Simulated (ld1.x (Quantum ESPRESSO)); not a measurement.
**Configuration tests for americium (Am) (TM semilocal)**

| Item | Value |
| --- | --- |
| Element | Am |
| Generator | ld1.x (Quantum ESPRESSO) 7.5 |
| Type | norm-conserving Troullier–Martins (semilocal form) |
| Functional | PBEsol |
| Relativity | scalar-relativistic |
| Frozen core | [Xe] 4f14 5d10 |
| Valence charge | 17 |
| Reference configuration | 5f7 6s2 6p6 6d0 7s2 7p0 |
| Partial waves | 6p (bound): rc 2.70 bohr; 6d (bound, empty): rc 2.40 bohr; 5f (bound): rc 1.10 bohr; 6s (bound): rc 1.75 bohr |
| Local potential | the s channel |
| Core correction | none |

Occupied shells without a wave of their own: 7s. They enter only through the test configuration that unscreens the potential.

Energies are relative to the spin-unpolarised reference configuration 5f7 6s2 6p6 6d0 7s2 7p0; without spin polarisation the order of configurations can differ from experiment. The frozen-core shift is the all-electron ΔE with the core orbitals held at their reference shape minus the fully relaxed ΔE.

```csv
valence configuration,charge,ΔE all-electron (eV),error AE − PS (meV),frozen-core shift (meV)
5f7 6s2 6p6 6d0 7s1 7p0,+1,6.418,-306,+6.3
5f7 6s2 6p6 6d0 7s0 7p0,+2,18.218,-802,+16
5f6 6s2 6p6 6d0 7s0 7p0,+3,40.935,-1121,-13
5f5 6s2 6p6 6d0 7s0 7p0,+4,78.001,-1266,+72
5f7 6s2 6p5 6d0 7s2 7p0,+1,27.528,-49,+50
5f7 6s2 6p6 6d0.5 7s1.5 7p0,0,1.360,-111,+1.0
```

Q: What are ΔE and the potential's error for 5f7 6s2 6p6 6d1 7s0 7p0?

A: ΔE = 8.770 eV all-electron; the error (AE − PS) is -574 meV.

Levels in the configuration 5f7 6s2 6p6 6d1 7s0 7p0:

```csv
level,all-electron (eV),pseudo (eV)
5f,-7.785,-8.136
6s,-56.118,-56.451
6p,-28.201,-28.493
6d,-6.040,-6.222
```

These tests converged, but a pseudo level misses the all-electron one widely, so the file describes the atom poorly there or has found another state: 5f5 6s2 6p6 6d0 7s0 7p0: empty 7p by 15.2 eV. ld1.x printed “convergence not achieved” for 6 of the counted tests; their residual had stalled under 1e-8, short of the target of 1e-14. The 7s level has no wave, so the channel is fitted at the deeper level alone: the likely source of the large errors. A variational frozen-core shift is positive and of second order in the change. This column holds negative values, so the frozen-core run of ld1.x carries numerical noise or an error of first order here, and the column gives no more than the rough size of the effect.

Cost: the calculation behind this needed 9.2 s on one thread (processor not recorded).
